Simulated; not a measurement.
Trend from Rf to Hs: ionisation energy by Delta-SCF between NIST ground configurations, and size. Calculated with a radial shooting solver on a logarithmic mesh with Libxc functionals: Dirac Kohn-Sham, BLYP, spin-unpolarised, spherical densities, finite nucleus; open shells fill j = l - 1/2 first; Fermi nuclear charge, rms radius of each element as measured or else 0.836 A^(1/3) + 0.57 fm.

species      configuration  configuration of the ion  IE (eV)  NIST (eV)       kind  outermost  <r> outermost (bohr)
Rf       [Rn] 5f14 6d2 7s2         [Rn] 5f14 6d1 7s2    5.905       6.02     theory      7s1/2                  3.32
Db       [Rn] 5f14 6d3 7s2         [Rn] 5f14 6d2 7s2    6.937        6.8     theory      7s1/2                  3.17
Sg       [Rn] 5f14 6d4 7s2         [Rn] 5f14 6d3 7s2    7.932        7.8  semi-emp.      7s1/2                  3.05
Bh       [Rn] 5f14 6d5 7s2         [Rn] 5f14 6d4 7s2    7.342        7.7  semi-emp.      7s1/2                  2.93
Hs       [Rn] 5f14 6d6 7s2         [Rn] 5f14 6d5 7s2    8.260        7.6  semi-emp.      7s1/2                  2.82

Reference values: NIST Atomic Spectra Database (exp. = measured, semi-emp. = semi-empirical, theory = theoretical value adopted there). Spin polarisation and multiplet splitting are left out, so open shells lie too high by an amount that depends on their filling.

Beside tabulated values, note that spin-unpolarised runs miss the spin-polarisation part of the exchange energy of open shells.

Timing: 10 timed runs behind this took 0.34 to 0.37 s of wall time each (median 0.36 s), on one thread (processor not recorded).
